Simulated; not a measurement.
# Nudged elastic band run: C2H4BN

Input file:

```yaml
crystal:
  periodic: [false, false, false]
  atoms:
    - { symbol: B, position_ang: [-0.711775, 1.240056, -0.486506] }
    - { symbol: "N", position_ang: [0.185931, 0.163808, -0.586763] }
    - { symbol: C, position_ang: [0.426977, -0.776746, 0.340516] }
    - { symbol: C, position_ang: [0.657362, -1.638605, 1.171882] }
    - { symbol: H, position_ang: [-0.790358, 1.992805, -1.439154] }
    - { symbol: H, position_ang: [-1.357622, 1.363799, 0.535376] }
    - { symbol: H, position_ang: [0.734348, 0.055128, -1.451767] }
    - { symbol: H, position_ang: [0.855146, -2.400255, 1.916417] }
basis:
  gaussian: { orbitals: def2-SVP }
hamiltonian:
  xc: lda
neb:
  order_check: false
  images: 9
  f_tol: 0.05
  max_iterations: 60
  spring: 50.0
  final_atoms:
    - { symbol: B, position_ang: [-0.71154518, 1.23968749, -0.48596551] }
    - { symbol: "N", position_ang: [0.18587337, 0.16344637, -0.58756922] }
    - { symbol: C, position_ang: [0.42728463, -0.77685445, 0.33974692] }
    - { symbol: C, position_ang: [0.65735698, -1.63811378, 1.17178937] }
    - { symbol: H, position_ang: [-1.35499781, 1.36394213, 0.53732822] }
    - { symbol: H, position_ang: [-0.79190106, 1.99148236, -1.43921633] }
    - { symbol: H, position_ang: [0.73294168, 0.05519713, -1.45348302] }
    - { symbol: H, position_ang: [0.85499638, -2.39879727, 1.91737056] }
  initial_path:
    images:
      - { positions_ang: [[-0.711775, 1.240056, -0.486506], [0.185931, 0.163808, -0.586763], [0.426977, -0.776746, 0.340516], [0.657362, -1.638605, 1.171882], [-0.790358, 1.992805, -1.439154], [-1.357622, 1.363799, 0.535376], [0.734348, 0.055128, -1.451767], [0.855146, -2.400255, 1.916417]] }
      - { positions_ang: [[-0.717596, 1.23151996, -0.48794596], [0.21562171, 0.19470804, -0.56048499], [0.4310672, -0.77343085, 0.33979555], [0.63450859, -1.65628775, 1.14522085], [-0.95525967, 1.78653691, -1.39868782], [-1.23415768, 1.5175185, 0.47008609], [0.8158564, 0.13321893, -1.37224467], [0.80996844, -2.43379374, 1.86426196]] }
      - { positions_ang: [[-0.723417, 1.22298393, -0.48938592], [0.24531242, 0.22560808, -0.53420699], [0.43515739, -0.77011569, 0.33907511], [0.61165518, -1.67397051, 1.11855969], [-1.12016133, 1.58026882, -1.35822163], [-1.11069335, 1.67123801, 0.40479618], [0.89736479, 0.21130986, -1.29272235], [0.76479089, -2.46733248, 1.81210691]] }
      - { positions_ang: [[-0.72923799, 1.21444789, -0.49082589], [0.27500314, 0.25650812, -0.50792898], [0.43924759, -0.76680054, 0.33835466], [0.58880177, -1.69165326, 1.09189854], [-1.285063, 1.37400073, -1.31775545], [-0.98722903, 1.82495751, 0.33950627], [0.97887319, 0.28940078, -1.21320002], [0.71961333, -2.50087123, 1.75995187]] }
      - { positions_ang: [[-0.73505899, 1.20591185, -0.49226585], [0.30469385, 0.28740816, -0.48165097], [0.44333778, -0.76348539, 0.33763421], [0.56594837, -1.70933602, 1.06523738], [-1.44996466, 1.16773264, -1.27728927], [-0.8637647, 1.97867701, 0.27421636], [1.06038158, 0.36749171, -1.1336777], [0.67443578, -2.53440997, 1.70779683]] }
      - { positions_ang: [[-0.74087999, 1.19737582, -0.49370581], [0.33438456, 0.3183082, -0.45537297], [0.44742798, -0.76017024, 0.33691376], [0.54309496, -1.72701877, 1.03857623], [-1.61486633, 0.96146454, -1.23682309], [-0.74030038, 2.13239652, 0.20892646], [1.14188998, 0.44558264, -1.05415537], [0.62925822, -2.56794871, 1.65564179]] }
      - { positions_ang: [[-0.73501303, 1.20583815, -0.49215775], [0.30468232, 0.28733584, -0.48181222], [0.44339931, -0.76350708, 0.3374804], [0.56594736, -1.70923777, 1.06521886], [-1.56289262, 1.04196006, -0.88199282], [-0.75062051, 2.10421369, -0.1207021], [1.06010032, 0.36750554, -1.1340209], [0.67440585, -2.53411842, 1.70798754]] }
      - { positions_ang: [[-0.72914606, 1.21430049, -0.49060969], [0.27498009, 0.25636347, -0.50825147], [0.43937064, -0.76684392, 0.33804703], [0.58879977, -1.69145677, 1.09186149], [-1.51091892, 1.12245558, -0.52716256], [-0.76094065, 2.07603085, -0.45033066], [0.97831066, 0.28942844, -1.21388643], [0.71955348, -2.50028813, 1.76033329]] }
      - { positions_ang: [[-0.7232791, 1.22276282, -0.48906163], [0.24527785, 0.2253911, -0.53469072], [0.43534197, -0.77018076, 0.33861366], [0.61165217, -1.67367577, 1.11850412], [-1.45894521, 1.2029511, -0.1723323], [-0.77126078, 2.04784802, -0.77995921], [0.896521, 0.21135133, -1.29375196], [0.76470112, -2.46645785, 1.81267905]] }
      - { positions_ang: [[-0.71741214, 1.23122516, -0.48751357], [0.21557561, 0.19441874, -0.56112997], [0.4313133, -0.7735176, 0.33918029], [0.63450458, -1.65589477, 1.14514674], [-1.40697151, 1.28344662, 0.18249796], [-0.78158092, 2.01966519, -1.10958777], [0.81473134, 0.13327423, -1.37361749], [0.80984875, -2.43262756, 1.8650248]] }
      - { positions_ang: [[-0.71154518, 1.23968749, -0.48596551], [0.18587337, 0.16344637, -0.58756922], [0.42728463, -0.77685445, 0.33974692], [0.65735698, -1.63811378, 1.17178937], [-1.35499781, 1.36394213, 0.53732822], [-0.79190106, 1.99148236, -1.43921633], [0.73294168, 0.05519713, -1.45348302], [0.85499638, -2.39879727, 1.91737056]] }
```

Command:

```bash
$ dft run input.yaml --threads 1 --pin off --max-ram 2048MiB --backend cpu --events-out ev --progress --plain --runs-dir out
```

Output, in part (warnings, iteration lines, the closing report on the highest movable image, with atoms numbered from 0):

```
NEB end point (image 0): max|allowed force component| = 4.128e-3 eV/Å (the criterion of neb.relax_end_points is 1.000e-2)
NEB end point (image 10): max|allowed force component| = 4.787e-3 eV/Å (the criterion of neb.relax_end_points is 1.000e-2)
NEB iter   1: max|band force component| = 3.099e1 eV/Å  barrier→ = 8.8507 eV  barrier← = 8.8507 eV  Δτ_max = 0.1987 Å  (283 SCF iters)
NEB iter   2: max|band force component| = 7.902e0 eV/Å  barrier→ = 2.6175 eV  barrier← = 2.6175 eV  Δτ_max = 0.2000 Å  (288 SCF iters)
NEB iter   3: max|band force component| = 4.239e0 eV/Å  barrier→ = 1.5182 eV  barrier← = 1.5182 eV  Δτ_max = 0.2000 Å  (277 SCF iters)
NEB iter   4: max|band force component| = 1.688e0 eV/Å  barrier→ = 1.5448 eV  barrier← = 1.5448 eV  Δτ_max = 0.1951 Å  (268 SCF iters)
NEB iter   5: max|band force component| = 8.532e-1 eV/Å  barrier→ = 1.4848 eV  barrier← = 1.4848 eV  Δτ_max = 0.1303 Å  (279 SCF iters)
NEB iter   6: max|band force component| = 5.049e-1 eV/Å  barrier→ = 1.3877 eV  barrier← = 1.3877 eV  Δτ_max = 0.1232 Å  (263 SCF iters)
NEB iter   7: max|band force component| = 2.544e-1 eV/Å  barrier→ = 1.3693 eV  barrier← = 1.3693 eV  CI = image 5  Δτ_max = 0.1782 Å  (264 SCF iters)
NEB iter   8: max|band force component| = 4.303e-1 eV/Å  barrier→ = 1.3826 eV  barrier← = 1.3826 eV  CI = image 5  Δτ_max = 0.0836 Å  (268 SCF iters)
NEB iter   9: max|band force component| = 2.993e-1 eV/Å  barrier→ = 1.3729 eV  barrier← = 1.3729 eV  CI = image 5  Δτ_max = 0.0904 Å  (268 SCF iters)
NEB iter  10: max|band force component| = 1.437e-1 eV/Å  barrier→ = 1.3545 eV  barrier← = 1.3545 eV  CI = image 5  Δτ_max = 0.1645 Å  (261 SCF iters)
NEB iter  11: max|band force component| = 1.731e-1 eV/Å  barrier→ = 1.3340 eV  barrier← = 1.3340 eV  CI = image 5  Δτ_max = 0.0819 Å  (269 SCF iters)
NEB iter  12: max|band force component| = 3.421e-1 eV/Å  barrier→ = 1.3276 eV  barrier← = 1.3276 eV  CI = image 5  Δτ_max = 0.0412 Å  (265 SCF iters)
NEB iter  13: max|band force component| = 1.729e-1 eV/Å  barrier→ = 1.3269 eV  barrier← = 1.3269 eV  CI = image 5  Δτ_max = 0.0409 Å  (270 SCF iters)
NEB iter  14: max|band force component| = 7.366e-2 eV/Å  barrier→ = 1.3284 eV  barrier← = 1.3284 eV  CI = image 5  Δτ_max = 0.0320 Å  (272 SCF iters)
NEB iter  15: max|band force component| = 5.668e-2 eV/Å  barrier→ = 1.3281 eV  barrier← = 1.3281 eV  CI = image 5  Δτ_max = 0.0111 Å  (264 SCF iters)
NEB iter  16: max|band force component| = 2.991e-2 eV/Å  barrier→ = 1.3276 eV  barrier← = 1.3276 eV  CI = image 5  Δτ_max = 0.0095 Å  (248 SCF iters)
NEB iter  17: max|band force component| = 6.092e-2 eV/Å  barrier→ = 1.3272 eV  barrier← = 1.3272 eV  CI = image 5  Δτ_max = 0.0097 Å  (31 SCF iters)
NEB iter  18: max|band force component| = 2.175e-2 eV/Å  barrier→ = 1.3269 eV  barrier← = 1.3270 eV  CI = image 5  Δτ_max = 0.0111 Å  (256 SCF iters)
NEB iter  19: max|band force component| = 1.335e-1 eV/Å  barrier→ = 1.3267 eV  barrier← = 1.3267 eV  CI = image 5  Δτ_max = 0.0204 Å  (32 SCF iters)
NEB iter  20: max|band force component| = 2.224e-2 eV/Å  barrier→ = 1.3265 eV  barrier← = 1.3265 eV  CI = image 5  Δτ_max = 0.0000 Å  (510 SCF iters)
Total energy: -4259.40946391 eV, -156.5304106672 hartree
Atom 0 at    -0.660177     0.991974    -0.337575 Å, force    -0.003876    -0.004522     0.007508 eV/Å
Atom 1 at     0.713530     0.505316    -0.563292 Å, force     0.004336    -0.008812    -0.014492 eV/Å
Atom 2 at     0.603054    -0.593592     0.168500 Å, force     0.000262     0.014854    -0.004602 eV/Å
Atom 3 at     0.317187    -1.512027     0.937784 Å, force    -0.001335    -0.003628     0.002969 eV/Å
Atom 4 at    -1.597306     0.401295    -0.856941 Å, force     0.001120     0.001135    -0.000311 eV/Å
Atom 5 at    -0.836650     1.958075     0.390367 Å, force    -0.000144    -0.001752     0.001736 eV/Å
Atom 6 at     1.360735     0.579710    -1.351520 Å, force     0.001908     0.001859     0.006163 eV/Å
Atom 7 at     0.099636    -2.330761     1.612678 Å, force    -0.002270     0.000866     0.001028 eV/Å
Dipole moment:     0.207361    -0.025733    -0.218949 e Å
```

The forces met the threshold. The band force fell under the threshold earlier too, but the program's further tests of the path sent the band on. Another band between the same ends (9 images) ends at a top of the same energy, where a vibrational analysis finds 1 clearly imaginary mode.

Final band (atoms are numbered from 1 in the order of the input):

| image | path coordinate (Å) | energy (kJ/mol) | dihedral H5–B1–N2–C3 (°) |
| --- | --- | --- | --- |
| 0 | 0.00 | 0.0 | 180 |
| 1 | 0.59 | 11.1 | -160 |
| 2 | 1.18 | 43.0 | -136 |
| 3 | 1.77 | 83.9 | -113 |
| 4 | 2.36 | 108.6 | -92 |
| 5 | 2.95 | 128.0 | -71 |
| 6 | 3.43 | 103.7 | -61 |
| 7 | 3.91 | 62.4 | -45 |
| 8 | 4.40 | 28.3 | -28 |
| 9 | 4.88 | 7.1 | -13 |
| 10 | 5.37 | 0.0 | 0 |

The run took 2.9 min on 1 thread of Arm Neoverse V1, on a shared host, peak memory 0.24 GiB.
